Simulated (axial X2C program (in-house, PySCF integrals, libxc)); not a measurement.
## DbS: bond constants with and without spin–orbit coupling

Computed with an in-house relativistic program for diatomic molecules. Spin-free means the one-electron spin-free X2C Hamiltonian; two-component (2c) means X2C with spin–orbit coupling and atomic mean-field two-electron Coulomb and Gaunt terms, so the difference of the two also holds small scalar two-electron terms. Basis: Db dyall-v3z [15s16p12d9f2g], S dyall-v3z [8s7p2d1f] (cores contracted in-house); Gaussian nuclei, density fitting, unrestricted open shells. Masses: Db 268 u (mass number), S 31.972 u.

State, spin-free: M_S = 1/2, Λ = 2 (beyond evenly filled blocks: δ+α); electrons by block: σα: 22, σβ: 22, π+α: 12, π+β: 12, π-α: 12, π-β: 12, δ+α: 6, δ+β: 5, δ-α: 5, δ-β: 5, φ+α: 2, φ+β: 2, φ-α: 2, φ-β: 2. Fragments: Db + S.

State, 2c: Ω = 3/2 (⟨Sz⟩ = -0.46, ⟨Lz⟩ = 1.96 at PBE0); electrons by block: 1/2: 34, -1/2: 34, 3/2: 18, -3/2: 17, 5/2: 7, -5/2: 7, 7/2: 2, -7/2: 2. Fragments: Db + S.

```json
{"Hamiltonian": "spin-free", "level": "PBE0", "Re (Å)": "2.173", "ωe (cm⁻¹)": "540.6", "Be (cm⁻¹)": "0.125", "De (eV)": "5.88", "k (mdyn/Å)": "4.92", "μ (D)": "-3.81"}
{"Hamiltonian": "spin-free", "level": "HF", "Re (Å)": "2.193", "ωe (cm⁻¹)": "541.1", "Be (cm⁻¹)": "0.1227", "De (eV)": "3.38", "k (mdyn/Å)": "4.93", "μ (D)": "-4.61"}
{"Hamiltonian": "spin-free", "level": "r2SCAN0", "Re (Å)": "2.166", "ωe (cm⁻¹)": "548.3", "Be (cm⁻¹)": "0.1258", "De (eV)": "5.54", "k (mdyn/Å)": "5.06", "μ (D)": "-3.86"}
{"Hamiltonian": "spin-free", "level": "BP86", "Re (Å)": "2.193", "ωe (cm⁻¹)": "513.1", "Be (cm⁻¹)": "0.1227", "De (eV)": "6.23", "k (mdyn/Å)": "4.43", "μ (D)": "-3.36"}
{"Hamiltonian": "2c", "level": "PBE0", "Re (Å)": "2.173", "ωe (cm⁻¹)": "536.9", "Be (cm⁻¹)": "0.1249", "De (eV)": "5.68", "k (mdyn/Å)": "4.85", "μ (D)": "-3.78"}
{"Hamiltonian": "2c", "level": "r2SCAN0", "Re (Å)": "2.167", "ωe (cm⁻¹)": "544.5", "Be (cm⁻¹)": "0.1257", "De (eV)": "n/a", "k (mdyn/Å)": "4.99", "μ (D)": "-3.77"}
{"Hamiltonian": "2c", "level": "BP86", "Re (Å)": "2.194", "ωe (cm⁻¹)": "509.0", "Be (cm⁻¹)": "0.1227", "De (eV)": "5.96", "k (mdyn/Å)": "4.36", "μ (D)": "-3.38"}
```

Dipoles are positive if S is the positive end.

Occupations by symmetry block were frozen at the best pattern of an incomplete PBE0 search. Dissociation energies refer to the lowest single-determinant-based atoms at the same level and basis. De is not given where an atomic determinant may have missed its ground term or J level, or where the truncated virtual space spoils (T). Density functionals use the spin component along the axis (collinear). The 2c atoms are single determinants rather than J levels; their spin–orbit lowering is only partly caught, and De is too large by that part. This holds for PBE0, BP86. The functionals have no current-density term, which raises determinants with orbital currents, atoms included. The determinant is spin-polarised beyond a pure state at some levels (its spin-free form has ⟨S²⟩ too high), which makes Re and μ there less reliable.

No reliable constants came from HF (2c), MP2 (2c), MP2 (spin-free): no minimum in range, unconverged points, a curve that is not smooth, a change of character along it, or the two Hamiltonians disagreeing along it.

Rough cost a point (2c) on 1 thread(s) of a shared host, integrals apart: PBE0 3 s, r2SCAN0 5 s, BP86 0.9 s.

Timing: 8 timed runs behind this (inputs of 2 atoms) took 5.1 s to 2.4 min of wall time each (median 16 s), on one thread (processor not recorded).
